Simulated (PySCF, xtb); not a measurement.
In(F)(Me)(OMe) (C2H6FInO), SMILES C[O][In]([CH3])[F].

xtb with GFN2-xTB at its own geometry gives an orbital gap of 2.73 eV and a dipole moment of 6.27 D.

The structure is a stationary point at PBE-D3(BJ)/def2-SVP. The structure was generated by enumeration; whether it is a known compound was not checked. The def2 effective core potentials stand for the cores of In; spin–orbit coupling is left out. Other conformers were not sampled.

Question: What does PBE/def2-TZVP in PySCF give? (Estimate from the structure and the level; the computed values follow.)

Answer: gap 3.59 eV (levels -6.05 and -2.45 eV), dipole 4.44 D.
